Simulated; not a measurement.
These are the eigenvalues of the occupied orbitals of an atom or ion with whole-number occupations (hartree). Method: scalar-relativistic Kohn-Sham, SCAN, spin-unpolarised, spherical densities, finite nucleus; meta-GGA in the generalised Kohn-Sham scheme; Fermi nuclear charge, rms radius of each element as measured or else 0.836 A^(1/3) + 0.57 fm; computed with a radial shooting solver on a logarithmic mesh with Libxc functionals.

orbital  eigenvalue
1s        -3430.946
2s        -621.6374
2p        -530.4893
3s        -152.5322
3p        -126.4477
3d        -100.5558
4s        -36.89367
4p        -28.31133
4d        -18.57735
4f         -7.93467
5s         -7.92701
5p         -5.48835
5d         -2.72772
6s         -1.99109

Which element is it, and in what charge state? The configuration may be excited.

Answer. Z = 84, polonium, charge +4: Po4+ in [Hg]. The list shows which subshells hold electrons but not how many an open one holds; the 1s level, -3430.9 hartree, gives Z - s = 82.8 by -(Z - s)^2/2, which with screening and relativity narrows Z to a few neighbours, and the depths of the outer levels then fix element, charge and occupations together.

Cost: the run behind this needed 0.13 s of wall time on one thread (processor not recorded).
